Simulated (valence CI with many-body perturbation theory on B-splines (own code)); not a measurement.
Fr73+: calculated level list

Method: configuration interaction combined with many-body perturbation theory (CI+MBPT): four valence electrons over a frozen Dirac-Fock core [Ne], a basis of 11 s, 11 p, 10 d, 8 f, 5 g, 2 h functions for each j, with the one-electron correlation potential Σ1 (screened to all orders), the two-electron term Σ2, the three-electron term Σ3, Breit, model QED; selected single and double excitations, second order for the rest, scaled by the run's own slope (own B-spline code, finite nucleus).

No measured spectrum was set against this ion. As an estimate, large intervals hold to a few tenths of a per cent, small ones and those within an open d or f shell to about a per cent. Among the levels kept, up to 590 cm⁻¹ of a level comes from second order outside the variational space, and about a tenth of that is noise between levels of different J, which matters for small intervals.

Levels 46 to 90 of 165, with energies above the lowest level, (3s^2 3p1/2^2) J=0. "Leading %" is the weight of the configuration and term that name the level; weights of strongly mixed levels are sums over their largest components and can fall short, so below about 35 % the name and the second component can differ from the true leading terms, or belong to a minority configuration. In the jj column 3d3/2^4 stands for four electrons in 3d with j = 3/2.

```csv
No.,Configuration,Term,J,E (eV),Leading %,g,Second component,Leading jj
46,3s²3d²,³F,2,2173.4,43,0.847,16 % 3s²3d² ¹D,3s^2 3d3/2^2 (61 %)
47,3s3p²3d,⁵D,4,2191.6,46,1.373,35 % 3s3p²3d ⁵F,3s 3p1/2 3p3/2 3d5/2 (99 %)
48,3s²3d²,³P,0,2204.5,44,,26 % 3s3p²3d ³P,3s^2 3d3/2^2 (67 %)
49,3s3p²3d,³P,2,2217.6,34,1.346,16 % 3s3p²3d ⁵D,3s 3p1/2 3p3/2 3d5/2 (97 %)
50,3s3p²3d,³G,5,2219.8,63,1.255,37 % 3s3p²3d ⁵F,3s 3p1/2 3p3/2 3d5/2 (100 %)
51,3s3p²3d,³F,3,2228.8,40,1.295,30 % 3s3p²3d ⁵P,3s 3p1/2 3p3/2 3d5/2 (98 %)
52,3s3p²3d,³D,3,2242.0,61,1.278,11 % 3s3p²3d ⁵D,3s 3p1/2 3p3/2 3d5/2 (97 %)
53,3s3p²3d,³P,1,2243.7,35,1.159,28 % 3s3p²3d ³D,3s 3p1/2 3p3/2 3d5/2 (98 %)
54,3s3p²3d,³F,4,2246.8,42,1.167,33 % 3s3p²3d ¹G,3s 3p1/2 3p3/2 3d5/2 (95 %)
55,3s3p²3d,¹D,2,2251.2,34,1.108,14 % 3s3p²3d ³P,3s 3p1/2 3p3/2 3d5/2 (94 %)
56,3s3p²3d,³D,3,2259.8,35,1.182,21 % 3s3p²3d ³F,3s 3p1/2 3p3/2 3d5/2 (89 %)
57,3s3p²3d,³F,4,2263.3,52,1.145,26 % 3s3p²3d ³G,3s 3p1/2 3p3/2 3d5/2 (88 %)
58,3s3p²3d,³D,1,2266.4,35,0.975,22 % 3s3p²3d ¹P,3s 3p1/2 3p3/2 3d5/2 (89 %)
59,3s3p²3d,³S,1,2281.6,26,1.281,25 % 3s3p²3d ³P,3s 3p1/2 3p3/2 3d5/2 (91 %)
60,3s3p²3d,¹F,3,2282.7,36,1.095,29 % 3s3p²3d ³F,3s 3p1/2 3p3/2 3d5/2 (84 %)
61,3s3p²3d,³D,2,2282.9,17,1.168,15 % 3s3p²3d ¹D,3s 3p1/2 3p3/2 3d5/2 (77 %)
62,3s3p²3d,³P,0,2284.8,50,,41 % 3s3p²3d ¹S,3s 3p1/2 3p3/2 3d5/2 (92 %)
63,3s3p3d²,⁵G°,2,2287.1,18,0.849,13 % 3p³3d ³D°,3p1/2^2 3p3/2 3d3/2 (52 %)
64,3s3p²3d,³D,2,2294.5,33,1.163,26 % 3s3p²3d ³P,3s 3p1/2 3p3/2 3d5/2 (97 %)
65,3p³3d,³P°,0,2305.8,50,,18 % 3p³3d ⁵D°,3p1/2^2 3p3/2 3d3/2 (77 %)
66,3p³3d,³F°,3,2312.9,19,1.029,16 % 3p³3d ³G°,3p1/2^2 3p3/2 3d3/2 (71 %)
67,3p³3d,³D°,1,2314.1,32,1.047,24 % 3p³3d ³P°,3p1/2^2 3p3/2 3d3/2 (88 %)
68,3s3p3d²,⁵G°,2,2314.9,37,0.689,20 % 3s3p3d² ³F°,3s 3p1/2 3d3/2^2 (64 %)
69,3s²3d²,³F,3,2330.5,71,1.070,10 % 3s3p²3d ³F,3s^2 3d3/2 3d5/2 (71 %)
70,3s3p3d²,⁵G°,3,2333.9,18,1.000,12 % 3s3p3d² ³G°,3s 3p1/2 3d3/2^2 (72 %)
71,3s²3d²,¹G,4,2341.9,63,1.056,22 % 3s²3d² ³F,3s^2 3d3/2 3d5/2 (84 %)
72,3s²3d²,³P,2,2342.9,38,1.160,20 % 3s²3d² ¹D,3s^2 3d3/2 3d5/2 (75 %)
73,3s²3d²,³P,1,2348.4,80,1.468,7 % 3s3p²3d ³P,3s^2 3d3/2 3d5/2 (80 %)
74,3s3p3d²,⁵D°,0,2369.9,39,,37 % 3s3p3d² ³P°,3s 3p1/2 3d3/2^2 (77 %)
75,3s3p3d²,³D°,1,2371.8,39,0.588,31 % 3s3p3d² ⁵F°,3s 3p1/2 3d3/2^2 (96 %)
76,3s3p3d²,³P°,1,2380.3,29,1.276,18 % 3s3p3d² ⁵D°,3s 3p1/2 3d3/2^2 (91 %)
77,3s3p3d²,³D°,2,2383.1,26,1.125,17 % 3s3p3d² ⁵F°,3s 3p1/2 3d3/2^2 (86 %)
78,3p³3d,³F°,4,2478.2,39,1.211,19 % 3p³3d ⁵D°,3p1/2^2 3p3/2 3d5/2 (80 %)
79,3s3p3d²,⁵G°,3,2483.7,26,1.107,18 % 3s3p3d² ⁵F°,3s 3p1/2 3d3/2 3d5/2 (87 %)
80,3p³3d,³P°,2,2484.5,11,1.221,11 % 3p³3d ¹D°,3p1/2^2 3p3/2 3d5/2 (51 %)
81,3s²3d²,³F,4,2492.2,72,1.172,24 % 3s²3d² ¹G,3s^2 3d5/2^2 (97 %)
82,3s3p3d²,⁵D°,1,2496.8,35,1.740,32 % 3s3p3d² ⁵P°,3s 3p1/2 3d3/2 3d5/2 (94 %)
83,3s3p3d²,⁵G°,4,2498.4,38,1.115,19 % 3s3p3d² ³G°,3s 3p1/2 3d3/2 3d5/2 (94 %)
84,3s3p3d²,⁵D°,2,2500.8,18,1.206,9 % 3p³3d ³P°,3s 3p1/2 3d3/2 3d5/2 (62 %)
85,3s²3d²,¹D,2,2504.7,46,1.194,45 % 3s²3d² ³P,3s^2 3d5/2^2 (97 %)
86,3p³3d,³D°,3,2510.7,21,1.189,11 % 3p³3d ¹F°,3p1/2^2 3p3/2 3d5/2 (65 %)
87,3s3p3d²,³G°,3,2521.0,42,0.993,17 % 3s3p3d² ³F°,3s 3p1/2 3d3/2 3d5/2 (98 %)
88,3s3p3d²,³G°,5,2522.4,34,1.106,30 % 3s3p3d² ³H°,3s 3p1/2 3d3/2 3d5/2 (99 %)
89,3p³3d,³P°,1,2525.3,21,1.165,20 % 3p³3d ¹P°,3p1/2^2 3p3/2 3d5/2 (75 %)
90,3s3p3d²,³H°,4,2525.7,48,0.930,19 % 3s3p3d² ¹G°,3s 3p1/2 3d3/2 3d5/2 (96 %)
```

Timing: the run behind this took 2 min of wall time on one thread of AMD EPYC 7R43 (Zen 3). The host was shared with other jobs, which can slow a run.
